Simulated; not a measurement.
Reaction (redistribution): `C[O][Al]([SH])[Br]` + `[CH3][SnH]([F])[SH]` → `C[O][Al]([SH])[SH]` + `[CH3][SnH]([F])[Br]`

Calculated with an electronic-structure code (gas phase, PBE0-D4/def2-TZVP geometries, no zero-point term in ΔE). CCSD(T)/CBS is the MP2 limit (def2-TZVPP, def2-QZVPP) plus CCSD(T) − MP2 in def2-TZVPP, frozen cores. Functionals use def2-TZVPP. Elements past krypton have def2 core potentials. For Br, Sn outer-core shells are correlated without core-valence functions, which leaves a few kJ/mol of doubt a bond. Scalar relativity is left out up to krypton. One conformer a species, not always the lowest.

```csv
level,ΔE (kJ/mol)
B2PLYP,8.0
r2SCAN,6.5
PBE0,6.5
MP2/def2-TZVPP,11.7
```

(1) What does CCSD(T)/CBS give? (An estimate is asked.)

Largest T1 diagnostic among the species: 0.013.

Results:

(1) Computed: +8.1 kJ/mol. The listed levels differ from it by -0.1, -1.6, -1.6, 3.6 kJ/mol.

In def2-TZVPP, CCSD(T) changes the Hartree–Fock value by +4.9 kJ/mol (the triples alone add +0.4 kJ/mol) and MP2 changes it by +6.3 kJ/mol.

CCSD(T)/CBS has its own doubt, a few kJ/mol and more with outer-core shells, so smaller differences from it don't rank the levels.

Wall times of runs on species here (8 to 10 atoms): PBE0-D4/def2-TZVPP single point (4 runs), 2 to 4.9 s each on 2 to 4 threads; PBE0-D4/def2-TZVP vibrational analysis (3 runs), 2.2 to 2.5 min each on 4 threads. The processor was AMD EPYC 7R13 (where recorded). Some hosts were shared, and the program was a development build.
